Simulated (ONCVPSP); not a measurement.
**What one change does to a pseudopotential (lawrencium, ONCV)**

Lr, optimised norm-conserving Vanderbilt (ONCV), made with ONCVPSP 4.0.1 (LDA (Perdew-Zunger), scalar-relativistic). Core [Xe] 4f14 5d10 6s2, reference 5f14 6p6 7s2 7p1. Waves: 7s: rc 2.85 bohr, ncon 4, nbas 8, qcut 2.4 1/bohr, 2 projectors, debl 1.8 Ha; 6p+7p: rc 2.10 bohr, ncon 3, nbas 6, qcut 5.7 1/bohr, 2 projectors; d scattering state at 0.06 Ha: rc 2.30 bohr, ncon 4, nbas 7, qcut 3.7 1/bohr, 1 projector; 5f: rc 1.15 bohr, ncon 4, nbas 8, qcut 15.5 1/bohr, local. Local part: the f channel. Core correction: Teter function, fcfact 2.5, rcfact 1.15.

In the d channel the program set the typed energies aside and used 0.050 Ha.

Change: s: qcut 2.2; p: qcut 5.1; d: qcut 3.3; f: qcut 13.9.

Cutoffs: the cutoffs (Ha) at which the residual kinetic energy of the hardest occupied pseudo-wave falls to 1 and 0.1 mHa per electron; they do not see the model core or the augmentation charge, which bear on the density cutoff. Errors are all-electron minus pseudo energies relative to the spin-unpolarised reference configuration.

Question: How do hardness, ghosts and transferability respond?

Answer: The potential gets softer (90 Ha and 101 Ha → 81 Ha and 90 Ha); both files keep a bound ghost (d, p, s); the errors of the 3 common tests hardly move.

```csv
quantity,base,changed
"cutoff, loose",90 Ha,81 Ha
"cutoff, tight",101 Ha,90 Ha
loose cutoff by channel,"s 2.9 Ha, p 7.2 Ha, f 90 Ha","s 4.1 Ha, p 7.2 Ha, f 81 Ha"
bound ghosts,"s, p, d","s, p, d"
GHOST(+) flags under 300 eV,none,none
tests with a reliable result,3 of 4,3 of 4
"error for 5f14 6p6 7s2 7p0, meV [ΔE 3.98 eV]",-2.8,-2.8
"error for 5f14 6p6 7s1 7p0, meV [ΔE 19.16 eV]",-11,-11
"error for 5f14 6p6 7s2 7p0.5, meV [ΔE 1.48 eV]",-0.9,-0.9
s: phases at 2.89 bohr within 0.05 rad from the reference energy up to (Ha; the scan ends near 5),2.2,2.2
p: phases at 2.13 bohr within 0.05 rad from the reference energy up to (Ha; the scan ends near 5),to the end of the scan,to the end of the scan
d: phases at 2.33 bohr within 0.05 rad from the reference energy up to (Ha; the scan ends near 5),n/a,n/a
f: phases at 1.17 bohr within 0.05 rad from the reference energy up to (Ha; the scan ends near 5),to the end of the scan,5.0
"rms error of d²Exc/dni dnj with the model core, mHa",2.72,2.75
```

 A true bound ghost makes a file unfit for plane-wave use even where its test errors are small: the radial tests pick states by their node count and pass the ghost by.

Timing: two timed runs behind this needed 5.2 s of wall time each, on one thread (processor not recorded).
